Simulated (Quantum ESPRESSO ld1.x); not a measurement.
ld1.x (Quantum ESPRESSO 7.5) input

```
 &input
    atom='Th',
    iswitch=1,
    rel=2,
    dft='PW91',
    config='[Hg] 6p1 7s0 5f0 6d0 7p0',
    rel_dist='energy',
    verbosity='high',
    lsmall=.true.,
    prefix='ld1',
    max_out_wfc=37,
    file_charge='ld1.rho',
 /
```

Command: `OMP_NUM_THREADS=1 ld1.x < ld1.in > ld1.out`

Output (excerpt):

```
     Program LD1 v.7.5 starts

     --------------------------- All-electron run ----------------------------

     dirac relativistic calculation

     atomic number is 90.00
     dft =PW91   lsd =0 sic =0 latt =0  beta=0.20 tr2=1.0E-14
     Exchange-correlation= PW91
                           (   1   4   2   2   0   0   0)
     mesh =2139 r(mesh) =  99.90206 a.u. xmin = -8.00 dx = 0.00800
     1 Ry =  13.60569312 eV, c = 137.03599908

     n l j   nl                  e(Ry)          e(Ha)          e(eV)
     Spin orbit split results
     1 0 0.5 1S 1( 2.00)   -8080.363662235   -4040.181831118-109938.9483106
     2 0 0.5 2S 1( 2.00)   -1503.438499561    -751.719249781 -20455.3228543
     2 1 0.5 2P 1( 2.00)   -1448.708501058    -724.354250529 -19710.6832901
     2 1 1.5 2P 1( 4.00)   -1196.177080970    -598.088540485 -16274.8182844
     3 0 0.5 3S 1( 2.00)    -382.889414001    -191.444707001  -5209.4758669
     3 1 0.5 3P 1( 2.00)    -358.098357107    -179.049178553  -4872.1763546
     3 1 1.5 3P 1( 4.00)    -300.252701664    -150.126350832  -4085.1461182
     4 0 0.5 4S 1( 2.00)    -102.381663023     -51.190831512  -1392.9734885
     4 1 0.5 4P 1( 2.00)     -91.302747970     -45.651373985  -1242.2371702
     4 1 1.5 4P 1( 4.00)     -76.384549358     -38.192274679  -1039.2647379
     3 2 1.5 3D 1( 4.00)    -260.797882461    -130.398941230  -3548.3359559
     3 2 2.5 3D 1( 6.00)    -248.934881919    -124.467440959  -3386.9316110
     5 0 0.5 5S 1( 2.00)     -28.810632285     -14.405316142   -391.9886215
     5 1 0.5 5P 1( 2.00)     -24.583639869     -12.291819934   -334.4774599
     5 1 1.5 5P 1( 4.00)     -21.128675863     -10.564337932   -287.4702799
     4 2 1.5 4D 1( 4.00)     -58.680021032     -29.340010516   -798.3823586
     4 2 2.5 4D 1( 6.00)     -55.921310542     -27.960655271   -760.8481903
     6 0 0.5 6S 1( 2.00)     -10.739653912      -5.369826956   -146.1204354
     5 2 1.5 5D 1( 4.00)     -14.914081292      -7.457040646   -202.9164133
     5 2 2.5 5D 1( 6.00)     -14.393212816      -7.196606408   -195.8296366
     4 3 2.5 4F 1( 6.00)     -32.699981672     -16.349990836   -444.9059158
     4 3 3.5 4F 1( 8.00)     -31.995914965     -15.997957482   -435.3266002
     6 1 0.5 6P 1( 1.00)      -9.332052479      -4.666026240   -126.9690422
     6 1 1.5 6P 1( 0.00)      -8.508103822      -4.254051911   -115.7586497
     7 0 0.5 7S 1( 0.00)      -5.651681445      -2.825840722    -76.8950434
     5 3 2.5 5F 1( 0.00)      -7.812921754      -3.906460877   -106.3002158
     5 3 3.5 5F 1( 0.00)      -7.738875314      -3.869437657   -105.2927626
     6 2 1.5 6D 1( 0.00)      -6.521578723      -3.260789362    -88.7305988
     6 2 2.5 6D 1( 0.00)      -6.397839672      -3.198919836    -87.0470432
     7 1 0.5 7P 1( 0.00)      -5.059001082      -2.529500541    -68.8312162
     7 1 1.5 7P 1( 0.00)      -4.724987528      -2.362493764    -64.2867303
     Averaged results
     1 0     1S 1( 2.00)   -8080.363662235   -4040.181831118-109938.9483106
     2 0     2S 1( 2.00)   -1503.438499561    -751.719249781 -20455.3228543
     2 1     2P 1( 6.00)   -1280.354221000    -640.177110500 -17420.1066197
     3 0     3S 1( 2.00)    -382.889414001    -191.444707001  -5209.4758669
     3 1     3P 1( 6.00)    -319.534586812    -159.767293406  -4347.4895303
     4 0     4S 1( 2.00)    -102.381663023     -51.190831512  -1392.9734885
     4 1     4P 1( 6.00)     -81.357282229     -40.678641114  -1106.9222153
     3 2     3D 1(10.00)    -253.680082135    -126.840041068  -3451.4933490
     5 0     5S 1( 2.00)     -28.810632285     -14.405316142   -391.9886215
     5 1     5P 1( 6.00)     -22.280330532     -11.140165266   -303.1393399
     4 2     4D 1(10.00)     -57.024794738     -28.512397369   -775.8618576
     6 0     6S 1( 2.00)     -10.739653912      -5.369826956   -146.1204354
     5 2     5D 1(10.00)     -14.601560206      -7.300780103   -198.6643473
     4 3     4F 1(14.00)     -32.297657839     -16.148828920   -439.4320212
     6 1     6P 1( 1.00)      -8.782753374      -4.391376687   -119.4954472
     7 0     7S 1( 0.00)      -5.651681445      -2.825840722    -76.8950434
     5 3     5F 1( 0.00)      -7.770609503      -3.885304751   -105.7245283
     6 2     6D 1( 0.00)      -6.447335292      -3.223667646    -87.7204654
     7 1     7P 1( 0.00)      -4.836325379      -2.418162690    -65.8015590

     final scf error:  7.0E-15 reached in  35 iterations

     Etot =  -53041.258882 Ry,  -26520.629441 Ha, -721663.091199 eV

     Ekin =   64347.315483 Ry,   32173.657741 Ha,  875489.827749 eV
     Encl = -135642.704940 Ry,  -67821.352470 Ha,-1845513.017783 eV
     Eh   =   19170.222682 Ry,    9585.111341 Ha,  260824.166915 eV
     Exc  =    -916.092107 Ry,    -458.046053 Ha,  -12464.068080 eV

     normalization and overlap integrals

     s(1S/1S) =  1.000000  <r> =   0.0141  <r2> =    0.0003  r(max) =   0.0085
     LC norm =  0.87872387 + SC norm =  0.12127613 =  1.00000000
     s(2S/2S) =  1.000000  <r> =   0.0584  <r2> =    0.0041  r(max) =   0.0500
     LC norm =  0.97155366 + SC norm =  0.02844634 =  1.00000000
     s(2P/2P) =  1.000000  <r> =   0.0474  <r2> =    0.0028  r(max) =   0.0366
     LC norm =  0.97144991 + SC norm =  0.02855009 =  1.00000000
     s(2P/2P) =  1.000000  <r> =   0.0574  <r2> =    0.0040  r(max) =   0.0447
     LC norm =  0.97566162 + SC norm =  0.02433838 =  1.00000000
     s(3S/3S) =  1.000000  <r> =   0.1520  <r2> =    0.0266  r(max) =   0.1414
     LC norm =  0.99027245 + SC norm =  0.00972755 =  1.00000000
     s(3P/3P) =  1.000000  <r> =   0.1430  <r2> =    0.0240  r(max) =   0.1316
     LC norm =  0.99032552 + SC norm =  0.00967448 =  1.00000000
     s(3P/3P) =  1.000000  <r> =   0.1610  <r2> =    0.0301  r(max) =   0.1484
     LC norm =  0.99156108 + SC norm =  0.00843892 =  1.00000000
     s(4S/4S) =  1.000000  <r> =   0.3314  <r2> =    0.1241  r(max) =   0.3148
     LC norm =  0.99650424 + SC norm =  0.00349576 =  1.00000000
     s(4P/4P) =  1.000000  <r> =   0.3302  <r2> =    0.1242  r(max) =   0.3123
     LC norm =  0.99660649 + SC norm =  0.00339351 =  1.00000000
     s(4P/4P) =  1.000000  <r> =   0.3662  <r2> =    0.1524  r(max) =   0.3465
     LC norm =  0.99708233 + SC norm =  0.00291767 =  1.00000000
     s(3D/3D) =  1.000000  <r> =   0.1390  <r2> =    0.0227  r(max) =   0.1149
     LC norm =  0.99166976 + SC norm =  0.00833024 =  1.00000000
     s(3D/3D) =  1.000000  <r> =   0.1443  <r2> =    0.0243  r(max) =   0.1186
     LC norm =  0.99198309 + SC norm =  0.00801691 =  1.00000000
     s(5S/5S) =  1.000000  <r> =   0.6959  <r2> =    0.5413  r(max) =   0.6572
     LC norm =  0.99890095 + SC norm =  0.00109905 =  1.00000000
     s(5P/5P) =  1.000000  <r> =   0.7258  <r2> =    0.5912  r(max) =   0.6785
     LC norm =  0.99899195 + SC norm =  0.00100805 =  1.00000000
     s(5P/5P) =  1.000000  <r> =   0.8027  <r2> =    0.7223  r(max) =   0.7529
     LC norm =  0.99914731 + SC norm =  0.00085269 =  1.00000000
     s(4D/4D) =  1.000000  <r> =   0.3641  <r2> =    0.1528  r(max) =   0.3329
     LC norm =  0.99729000 + SC norm =  0.00271000 =  1.00000000
     s(4D/4D) =  1.000000  <r> =   0.3750  <r2> =    0.1619  r(max) =   0.3438
     LC norm =  0.99740671 + SC norm =  0.00259329 =  1.00000000
     s(6S/6S) =  1.000000  <r> =   1.4249  <r2> =    2.2503  r(max) =   1.3610
     LC norm =  0.99967222 + SC norm =  0.00032778 =  1.00000000
     s(5D/5D) =  1.000000  <r> =   0.8985  <r2> =    0.9132  r(max) =   0.8156
     LC norm =  0.99932315 + SC norm =  0.00067685 =  1.00000000
     s(5D/5D) =  1.000000  <r> =   0.9240  <r2> =    0.9654  r(max) =   0.8421
     LC norm =  0.99935539 + SC norm =  0.00064461 =  1.00000000
     s(4F/4F) =  1.000000  <r> =   0.3672  <r2> =    0.1584  r(max) =   0.2953
     LC norm =  0.99774950 + SC norm =  0.00225050 =  1.00000000
     s(4F/4F) =  1.000000  <r> =   0.3726  <r2> =    0.1630  r(max) =   0.2977
     LC norm =  0.99779710 + SC norm =  0.00220290 =  1.00000000
     s(6P/6P) =  1.000000  <r> =   1.5328  <r2> =    2.6083  r(max) =   1.4626
     LC norm =  0.99971206 + SC norm =  0.00028794 =  1.00000000
     s(6P/6P) =  1.000000  <r> =   1.6685  <r2> =    3.0876  r(max) =   1.5971
     LC norm =  0.99974795 + SC norm =  0.00025205 =  1.00000000
     s(7S/7S) =  1.000000  <r> =   2.5185  <r2> =    7.0091  r(max) =   2.5605
     LC norm =  0.99985803 + SC norm =  0.00014197 =  1.00000000
     s(5F/5F) =  1.000000  <r> =   1.2379  <r2> =    1.7624  r(max) =   1.0620
     LC norm =  0.99964060 + SC norm =  0.00035940 =  1.00000000
     s(5F/5F) =  1.000000  <r> =   1.2527  <r2> =    1.8037  r(max) =   1.0706
     LC norm =  0.99964835 + SC norm =  0.00035165 =  1.00000000
     s(6D/6D) =  1.000000  <r> =   1.9558  <r2> =    4.2546  r(max) =   1.8742
     LC norm =  0.99980550 + SC norm =  0.00019450 =  1.00000000
     s(6D/6D) =  1.000000  <r> =   1.9946  <r2> =    4.4242  r(max) =   1.9044
     LC norm =  0.99981088 + SC norm =  0.00018912 =  1.00000000
     s(7P/7P) =  1.000000  <r> =   2.6866  <r2> =    8.0017  r(max) =   2.7297
     LC norm =  0.99986864 + SC norm =  0.00013136 =  1.00000000
     s(7P/7P) =  1.000000  <r> =   2.8487  <r2> =    9.0142  r(max) =   2.9101
     LC norm =  0.99987702 + SC norm =  0.00012298 =  1.00000000

     LC charge = 80.29400048 + SC charge =  0.70599952 = 81.00000000

     ------------------------ End of All-electron run ------------------------
```

Run on one thread of a shared host, so times are rough (Intel(R) Xeon(R) Processor @ 2.60GHz): 1 s of CPU time, 1.1 s wall, 35 iterations on 2139 mesh points.
